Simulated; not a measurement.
Values are calculated unless marked as measured or tabulated.
Cn I, configuration [Hg] 5f14 6p5.75 6d10 7s2 7d0.25 (fractional occupations, a model configuration).

Code: a radial shooting solver on a logarithmic mesh with Libxc functionals. Model: Dirac Kohn-Sham, LDA (Slater exchange, Perdew-Wang correlation), spin-unpolarised, spherical densities, finite nucleus; open shells fill j = l - 1/2 first; Fermi nuclear charge, rms radius 6.07 fm (estimated from 0.836 A^(1/3) + 0.57 fm).

Energy parts (hartree):
total: -47332.6938
kinetic: 67507.2560
electron-nucleus: -131052.6248
Hartree: 16892.8088
exchange-correlation: -680.1339

Orbitals (lengths in bohr, moments of r in powers of bohr; <r^-3> diverges for s and p1/2):
| orbital | occ. | eigenvalue (hartree) | <r^-3> | <r^4> | <r^2> | <r> |
|---|---|---|---|---|---|---|
| 1s1/2 | 2 | -7026.558 | - | 6.268e-08 | 0.0001412 | 0.009833 |
| 2s1/2 | 2 | -1427.328 | - | 7.507e-06 | 0.002003 | 0.04030 |
| 2p1/2 | 2 | -1392.432 | - | 3.891e-06 | 0.001286 | 0.03123 |
| 2p3/2 | 4 | -994.4891 | 74070 | 0.00001173 | 0.002434 | 0.04462 |
| 3s1/2 | 2 | -382.1035 | - | 0.0002709 | 0.01325 | 0.1068 |
| 3p1/2 | 2 | -364.5705 | - | 0.0002174 | 0.01154 | 0.09865 |
| 3p3/2 | 4 | -268.4270 | 20130 | 0.0004811 | 0.01751 | 0.1225 |
| 3d3/2 | 4 | -240.3805 | 3650 | 0.0002892 | 0.01281 | 0.1044 |
| 3d5/2 | 6 | -223.9328 | 2427 | 0.0003534 | 0.01432 | 0.1109 |
| 4s1/2 | 2 | -108.8851 | - | 0.005096 | 0.05966 | 0.2294 |
| 4p1/2 | 2 | -100.2272 | - | 0.004887 | 0.05773 | 0.2246 |
| 4p3/2 | 4 | -72.85230 | 5895 | 0.009679 | 0.08186 | 0.2683 |
| 4d3/2 | 4 | -59.23441 | 1047 | 0.009159 | 0.07766 | 0.2596 |
| 4d5/2 | 6 | -54.81061 | 670.4 | 0.01079 | 0.08451 | 0.2712 |
| 4f5/2 | 6 | -36.92335 | 182.5 | 0.008827 | 0.07236 | 0.2504 |
| 4f7/2 | 8 | -35.62234 | 165.2 | 0.009524 | 0.07536 | 0.2558 |
| 5s1/2 | 2 | -28.13672 | - | 0.07380 | 0.2305 | 0.4537 |
| 5p1/2 | 2 | -24.24848 | - | 0.08030 | 0.2387 | 0.4606 |
| 5p3/2 | 4 | -16.38556 | 1685 | 0.1586 | 0.3356 | 0.5467 |
| 5d3/2 | 4 | -10.68974 | 269.9 | 0.2104 | 0.3791 | 0.5783 |
| 5d5/2 | 6 | -9.57740 | 169.0 | 0.2505 | 0.4135 | 0.6041 |
| 6s1/2 | 2 | -5.06088 | - | 1.302 | 0.9635 | 0.9299 |
| 6p1/2 | 2 | -3.66083 | - | 1.741 | 1.102 | 0.9921 |
| 5f5/2 | 6 | -2.87228 | 33.82 | 0.5531 | 0.5748 | 0.7029 |
| 5f7/2 | 8 | -2.63948 | 30.03 | 0.6125 | 0.6034 | 0.7200 |
| 6p3/2 | 3.75 | -2.03590 | 323.5 | 4.210 | 1.694 | 1.229 |
| 6d3/2 | 4 | -0.47015 | 31.10 | 17.36 | 3.143 | 1.644 |
| 7s1/2 | 2 | -0.42348 | - | 67.99 | 6.598 | 2.414 |
| 6d5/2 | 6 | -0.34911 | 17.55 | 25.95 | 3.768 | 1.793 |
| 7d3/2 | 0.25 | -0.01024 | 0.002117 | 504300 | 611.4 | 23.72 |
| 7d5/2 | 0 | -0.01023 | 0.001763 | 505700 | 612.5 | 23.74 |

The highest occupied level is 7d3/2 at -0.279 eV. The electron density at the nucleus is 3.482e+07 e/bohr^3. Summed over all electrons, <r^2> = 229.0 bohr^2, which gives a Langevin (diamagnetic) susceptibility term of -181 x 10^-6 cm^3/mol.

The calculation behind this took 0.34 s of wall time on one thread (processor not recorded).
